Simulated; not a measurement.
All-electron atom: the einsteinium ion Es3+ in [Rn] 5f10.

Method: scalar-relativistic Kohn-Sham, LDA (Slater exchange, Perdew-Wang correlation), spin-polarised, spherical densities, finite nucleus; open shells are filled with parallel spins first (spin-orbit coupling, left out, can overturn this in heavy ions); Fermi nuclear charge, rms radius 5.85 fm (estimated from 0.836 A^(1/3) + 0.57 fm); computed with a radial shooting solver on a logarithmic mesh with Libxc functionals.

Energy parts (eV):
| part | energy |
|---|---|
| total | -919110.14 |
| kinetic | 1116495.83 |
| electron-nucleus | -2357225.06 |
| Hartree | 335853.27 |
| exchange-correlation | -14234.17 |

Orbitals (lengths in bohr, moments of r in powers of bohr; r(max) is where P^2 peaks):
| orbital | occ. | eigenvalue (eV) | <r^4> | <r^2> | <r> | r(max) |
|---|---|---|---|---|---|---|
| 1s up | 1 | -138917.5 | 1.315e-07 | 0.0002116 | 0.01221 | 0.007072 |
| 1s down | 1 | -138917.5 | 1.315e-07 | 0.0002116 | 0.01221 | 0.007072 |
| 2s up | 1 | -26760.43 | 0.00001732 | 0.003129 | 0.05118 | 0.04300 |
| 2s down | 1 | -26760.40 | 0.00001732 | 0.003129 | 0.05118 | 0.04300 |
| 2p up | 3 | -21628.96 | 0.00001708 | 0.002918 | 0.04874 | 0.03757 |
| 2p down | 3 | -21628.93 | 0.00001708 | 0.002918 | 0.04874 | 0.03757 |
| 3s up | 1 | -6934.325 | 0.0006092 | 0.02008 | 0.1323 | 0.1224 |
| 3s down | 1 | -6933.773 | 0.0006091 | 0.02007 | 0.1323 | 0.1224 |
| 3p up | 3 | -5533.616 | 0.0007711 | 0.02220 | 0.1382 | 0.1270 |
| 3p down | 3 | -5533.037 | 0.0007711 | 0.02220 | 0.1382 | 0.1270 |
| 3d up | 5 | -4449.777 | 0.0006018 | 0.01861 | 0.1262 | 0.1042 |
| 3d down | 5 | -4449.303 | 0.0006017 | 0.01861 | 0.1262 | 0.1041 |
| 4s up | 1 | -1860.823 | 0.01187 | 0.09120 | 0.2843 | 0.2714 |
| 4s down | 1 | -1860.417 | 0.01186 | 0.09120 | 0.2843 | 0.2714 |
| 4p up | 3 | -1404.495 | 0.01715 | 0.1087 | 0.3095 | 0.2937 |
| 4p down | 3 | -1404.117 | 0.01714 | 0.1087 | 0.3095 | 0.2937 |
| 4d up | 5 | -992.0789 | 0.02109 | 0.1176 | 0.3199 | 0.2962 |
| 4d down | 5 | -991.6613 | 0.02107 | 0.1176 | 0.3198 | 0.2962 |
| 4f up | 7 | -572.0711 | 0.02167 | 0.1118 | 0.3101 | 0.2533 |
| 4f down | 7 | -571.4922 | 0.02162 | 0.1117 | 0.3100 | 0.2534 |
| 5s up | 1 | -450.0193 | 0.1943 | 0.3731 | 0.5777 | 0.5530 |
| 5s down | 1 | -448.3059 | 0.1934 | 0.3723 | 0.5771 | 0.5525 |
| 5p up | 3 | -303.6744 | 0.3289 | 0.4811 | 0.6547 | 0.6187 |
| 5p down | 3 | -301.5749 | 0.3275 | 0.4799 | 0.6538 | 0.6180 |
| 5d up | 5 | -163.0200 | 0.6339 | 0.6500 | 0.7567 | 0.6907 |
| 5d down | 5 | -160.6497 | 0.6333 | 0.6491 | 0.7560 | 0.6896 |
| 5f up | 7 | -35.1395 | 4.006 | 1.419 | 1.085 | 0.8421 |
| 5f down | 3 | -32.8946 | 4.406 | 1.469 | 1.100 | 0.8420 |
| 6s up | 1 | -88.1815 | 4.475 | 1.769 | 1.259 | 1.156 |
| 6s down | 1 | -86.1706 | 4.590 | 1.789 | 1.266 | 1.158 |
| 6p up | 3 | -53.2394 | 11.14 | 2.750 | 1.566 | 1.396 |
| 6p down | 3 | -51.8031 | 11.65 | 2.807 | 1.581 | 1.404 |

The highest occupied level is 5f down at -32.895 eV. The density falls to 0.001 e/bohr^3 at r = 3.33 bohr. Spin moment in Bohr magnetons: 4. The spin density at the nucleus is -14.24 e/bohr^3 (1s 0.01, 2s -3.71, 3s -15.61, 4s 11.07, 5s -54.79, 6s 48.79).

The calculation behind this needed 0.32 s on one thread (processor not recorded).
